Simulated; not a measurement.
Consider the redistribution: `[Cl][AlH][GeH3]` + `CB1O[SiH]1N` → `CB1O[SiH]1[GeH3]` + `[NH2][AlH][Cl]`.

Isolated molecules relaxed with PBE0-D4/def2-TZVP; ΔE leaves out vibrations. CCSD(T)/CBS adds triple-zeta CCSD(T) − MP2 to the extrapolated MP2 energy (def2 sets, frozen cores). DFT in def2-TZVPP. B3LYP here is the variant with VWN-RPA as its local correlation; programs differ in this. For Ge outer-core shells are correlated without core-valence functions, which leaves a few kJ/mol of doubt a bond. Scalar relativity is left out up to krypton. One conformer a species, not always the lowest.

```json
{"level": "r2SCAN-D4", "ΔE (eV)": "-0.28"}
{"level": "PBE0-D4", "ΔE (eV)": "-0.23"}
{"level": "B2PLYP", "ΔE (eV)": "-0.25"}
{"level": "B3LYP", "ΔE (eV)": "-0.24"}
{"level": "HF/def2-TZVPP", "ΔE (eV)": "-0.16"}
{"level": "CCSD(T)/def2-TZVPP", "ΔE (eV)": "-0.25"}
{"level": "HF/def2-QZVPP", "ΔE (eV)": "-0.16"}
{"level": "SCS-MP2/def2-QZVPP", "ΔE (eV)": "-0.25"}
```

(1) What does CCSD(T)/CBS give? (An estimate is asked.)

Largest T1 diagnostic among the species: 0.014.

Answers

(1) Computed: -0.24 eV. The listed levels differ from it by -0.04, 0.01, -0.01, 0.00, 0.08, -0.01, 0.08, -0.01 eV.

In def2-TZVPP, CCSD(T) changes the Hartree–Fock value by −0.09 eV (the triples alone add −0.02 eV) and MP2 changes it by −0.10 eV. From PBE to PBE0 (25 % exact exchange), in def2-TZVPP and without D4, ΔE moves by +0.03 eV.

CCSD(T)/CBS has its own doubt, a few kJ/mol and more with outer-core shells, so smaller differences from it don't rank the levels.

Wall-clock times of runs on species here (6 to 12 atoms): PBE0-D4/def2-TZVPP single point (4 runs), 1.1 to 4 s each on 2 to 4 threads; MP2/def2-QZVPP single point (4 runs), 4.4 to 28 s each on 2 to 4 threads; PBE0-D4/def2-TZVP vibrational analysis (2 runs), 23 to 51 s each on 2 threads; CCSD(T)/def2-TZVPP single point (4 runs), 6 s to 5.1 min each on 2 to 4 threads. They ran on Arm Neoverse V1 or Arm Neoverse V2 (where recorded). Some hosts were shared with other jobs. The program was a development build.
